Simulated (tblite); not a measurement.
C7H7, charge +1, singlet, geometry from GFN2-xTB (a state made from the parent by changing its charge); GFN1-xTB in tblite 0.6.0.

Input for tblite:
```
$ tblite run mol.xyz --method gfn1 --charge 1 --spin 0 --spin-polarized --json tblite.json --no-restart

# file mol.xyz
14

C      2.29343534     0.49391118     0.32169268
C      0.85748871     0.18805975     0.11299353
C      0.49672912    -1.18720891    -0.05724573
C     -0.80305290    -1.29931904    -0.21768404
C     -1.89355458    -0.55593682    -0.27553294
C     -1.48188375     0.78916309    -0.09897274
C     -0.16015798     1.13244530     0.08566963
H      2.61964282     0.14454779     1.30191924
H      2.91753649     0.00670887    -0.42537173
H      2.45931238     1.56716492     0.26787323
H      1.24722224    -1.95776900    -0.03884145
H     -2.92027566    -0.83484168    -0.42398510
H     -2.26787000     1.53107843    -0.12032076
H      0.09040782     2.17642333     0.21320428
```

Predict the main parts of the log of this tblite run.


```
xTB calculator
 | screened Coulomb repulsion
 | Coulomb electrostatics
 |  * isotropic Klopman-Ohno-Mataga-Nishimoto electrostatics
 |  * onsite third-order electrostatics
 | DFT-D3(BJ) dispersion correction
 | Interactions (1)
 | [1] spin polarization

halogen bonding energy    0.0000000000000E+00 Eh
repulsion energy          3.5971097635668E-01 Eh
dispersion energy        -5.8439033497450E-03 Eh
interaction energy        0.0000000000000E+00 Eh
number of electrons       3.4000000000000E+01 e
integral cutoff           1.9731147476801E+01 bohr

------------------------------------------------------------
  cycle        total energy    energy error   density error
------------------------------------------------------------
      1     -17.94980647852  -1.8303674E+01   4.6113667E-01
      2     -17.97807685190  -2.8270373E-02   2.7121604E-01
      3     -17.91458879982   6.3488052E-02   1.1141193E-01
      4     -17.99470900025  -8.0120200E-02   8.8985517E-03
      5     -17.99500050813  -2.9150788E-04   2.3440307E-03
      6     -17.99503103579  -3.0527663E-05   5.9882430E-04
      7     -17.99503234254  -1.3067486E-06   3.3748704E-04
      8     -17.99503257818  -2.3564183E-07   1.6335120E-04
      9     -17.99503267607  -9.7887948E-08   2.8689212E-05
     10     -17.99503267638  -3.1104008E-10   4.5731696E-06
------------------------------------------------------------

electronic energy        -1.8348899749388E+01 Eh
total energy             -1.7995032676381E+01 Eh

Post processing:
 | Mayer-Wiberg bond orders

[Info] JSON dump of results written to 'tblite.json'
```
